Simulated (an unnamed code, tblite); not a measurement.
Removing and adding an electron: Tc(SMe)(CO)5 (C₆H₃O₅STc). Charge 0, multiplicity 1. Geometry: r2SCAN-D4/def2-SVP. The unnamed code, gas phase; energy differences of separate SCF runs; the oxidised species was run as a doublet alone; the reduced species was run as a doublet alone.

Cartesian coordinates in Å:
```
Tc 0.232 -0.849 -0.191
S 1.014 1.434 0.569
C -0.459 2.509 0.598
H -0.907 2.642 -0.400
H -0.112 3.493 0.948
H -1.232 2.154 1.298
C -0.314 -2.625 -0.746
O -0.653 -3.676 -1.076
C 1.530 -1.525 1.168
O 2.279 -1.877 1.956
C -0.982 0.060 -1.476
O -1.664 0.615 -2.210
C 1.714 -0.678 -1.516
O 2.573 -0.523 -2.254
C -1.132 -0.663 1.245
O -1.888 -0.491 2.088
```

In the def2 sets Tc takes a core potential; there is no spin–orbit coupling. The xTB rows come from tblite.

| level | −HOMO (eV) | vertical IE (eV) | −LUMO (eV) | vertical EA (eV) | HOMO–LUMO gap (eV) | IE − EA (eV) | remarks |
| --- | --- | --- | --- | --- | --- | --- | --- |
| GFN1-xTB | 10.88 | 13.81 | 9.28 | 6.79 | 1.59 | 7.02 | – |
| PBE-D4/def2-TZVP | 4.94 | 7.63 | 3.01 | 0.81 | 1.93 | 6.82 | HOMO above zero (-1 doublet) |
| r2SCAN-D4/def2-TZVP | 5.15 | 7.66 | 2.91 | 0.77 | 2.23 | 6.89 | HOMO above zero (-1 doublet) |

Q: Estimate the rows for GFN2-xTB, PBE0-D4/def2-TZVP.

A: 
```
            level  −HOMO (eV)  vertical IE (eV)  −LUMO (eV)  vertical EA (eV)  HOMO–LUMO gap (eV)  IE − EA (eV)                       remarks
         GFN2-xTB        9.62             12.45        8.39              6.02                1.22          6.44                             –
PBE0-D4/def2-TZVP        6.00              7.69        2.13              0.65                3.87          7.04  HOMO above zero (-1 doublet)
```

   A HOMO above zero means that the electron is unbound at that level or that self-interaction error raises the level; the energy of removing that electron tells which. Raw xTB energy differences between charge states are shifted by several eV; the methods need an empirical correction for them. Sets without diffuse functions give affinities that are too small.

Wall times with 16 atoms in the input: PBE-D4/def2-TZVP single point in the unnamed code (3 runs), 7 to 16 s each on 6 threads; r2SCAN-D4/def2-TZVP single point in the unnamed code (3 runs), 12 to 27 s each on 6 threads; PBE0-D4/def2-TZVP single point in the unnamed code (3 runs), 23 to 48 s each on 6 threads. They ran on Intel Xeon at 2.7 GHz. The hosts were shared, and the unnamed code was a development build.
